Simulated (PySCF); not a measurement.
# 17O chemical shifts

Isolated molecule, relativity neglected, one conformer, fast rotation and ring inversion assumed for equivalent nuclei. σ from GIAO-PBE0/pcSseg-1; structure optimised with GFN2-xTB; PySCF 2.14.

Shieldings were converted by a linear fit to measured shifts: 17O: δ = 266.70 − 0.911σ (rms 10.7 ppm, 155 shifts, 12.2 ppm with the 3 outliers that the fit left out vs liquid water, solution or neat liquid). Occasional misses reach two or three times the rms, and more in compound classes unlike the fitted ones.

Question: Give the 17O shifts of `CO[SiH2]n1cccc1`, `C#C[SiH2]OC/C=N\C`, `CC(/C=N/[SiH3])=C\C=O`, `O[SiH2]C(F)(F)C(F)(F)F`.

Answer: 
| compound | environment | δ (ppm) |
| --- | --- | --- |
| CO[SiH2]n1cccc1 | oxygen bonded to C, Si | -30.5 |
| C#C[SiH2]OC/C=N\C | oxygen bonded to C, Si | -24.4 |
| CC(/C=N/[SiH3])=C\C=O | aldehyde oxygen | 633.4 |
| O[SiH2]C(F)(F)C(F)(F)F | oxygen bonded to Si, H | -27.6 |

Question: Order these by 17O shift, lowest first.
A. C#CCNC(=O)C[SiH3]
B. CC(/C=N\[SiH3])=C/C=O
C. CO[SiH2][C@@H]1C[C@H]1C#N
D. Cn1cccc1O[SiH3]

Answer: C (-38.0 ppm, oxygen bonded to C, Si), D (23.6 ppm, oxygen bonded to C, Si), A (332.8 ppm, amide-type carbonyl oxygen), B (611.5 ppm, aldehyde oxygen).

In solution the two oxygens of a carboxylic acid give one averaged line by proton exchange, and hydrogen bonding shields acid and N–H amide carbonyl oxygens by tens of ppm; neither is in these numbers.

Run times: 8 timed runs behind this (PBE0/pcSseg-1 NMR shielding; inputs of 12 to 17 atoms) needed 20 to 84 s of wall time each (median 54 s), on one thread of various AMD EPYC, Arm Neoverse and Intel Xeon processors. The hosts were shared with other jobs.
